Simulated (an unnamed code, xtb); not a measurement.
# C6H8FN: 10 structures ranked

10 gas-phase structures of C6H8FN, from a drawn sample of its isomers (lower ones may exist). Each was relaxed with GFN2-xTB; where two conformers were screened, the lower at r2SCAN-D4/def2-SVP//GFN2-xTB is listed:

A. `F/C=C/C1=NCCC1`, a singlet
B. `N#CC[C@H](F)C1CC1`, a singlet
C. `C=C[C@@H]1C=NC[C@H]1F`, a singlet
D. `CC(C)=C(F)CC#N`, a singlet
E. `N#C/C=C/CCCF`, a singlet
F. `[H]/N=C1/CC/C1=C\CF`, a singlet
G. `[H]/N=C1\CC\C1=C/CF`, a singlet
H. `N#CC[C@@H]1CC[C@H]1F`, a singlet
I. `[H]/N=C1\CC=C(F)CC1`, a singlet
J. `N#CCCC/C=C/F`, a singlet

Q: Which do you expect lowest at r2SCAN-D4/def2-SVP//GFN2-xTB, and how would the others follow?

A: Calculated order at r2SCAN-D4/def2-SVP//GFN2-xTB: I (0.000), A (0.267), D (0.392), E (0.532), J (0.565), H (0.571), B (0.611), C (0.730), G (1.176), F (1.203) eV. Less than 1 kcal/mol parts E and J; J and H; H and B; G and F, so the order within those pairs means little.

Energies above the lowest of each column, in eV; the last columns are at r2SCAN-D4/def2-SVP geometries and were run for some of them only (a dash: not run or not comparable):

```
structure  GFN2-xTB  HF/STO-3G  r2SCAN-D4/def2-SVP//GFN2-xTB  r2SCAN-D4/def2-SVP  CCSD(T)/def2-SVP + ΔMP2/def2-TZVPP
        I     0.017      0.621                         0.000               0.000                               0.000
        A     0.000      0.575                         0.267               0.268                               0.270
        D     0.647      0.706                         0.392               0.355                               0.119
        E     0.888      0.987                         0.532               0.523                                   –
        J     0.880      0.900                         0.565               0.558                                   –
        H     0.386      0.000                         0.571               0.535                                   –
        B     0.795      0.877                         0.611                   –                                   –
        C     0.336      1.093                         0.730                   –                                   –
        G     0.924      2.024                         1.176                   –                                   –
        F     0.945      2.042                         1.203                   –                                   –
```

CCSD(T)/def2-SVP + ΔMP2/def2-TZVPP puts I lowest of those it was run on; GFN2-xTB picks A, HF/STO-3G picks H. CCSD(T)/def2-SVP + ΔMP2/def2-TZVPP orders those it was run on as I (0.000), D (0.119), A (0.270) eV. Flexible structures stand in one conformer each, not always the lowest. D keeps a small imaginary mode. Frequencies (GFN2-xTB) were run for A, D, I alone. ΔMP2 is the change of the MP2 energy from the smaller to the larger basis.

Over these structures GFN2-xTB departs from r2SCAN-D4/def2-SVP//GFN2-xTB by 0.248 eV on average once a common shift is removed. The r2SCAN-D4/def2-SVP//GFN2-xTB energy: about 2.3 s on a shared host (unnamed code, xtb 6.7.1).

Hardware for the timed run behind this: 4 threads of Arm Neoverse V1. The machine was shared, and the unnamed code was a development build.
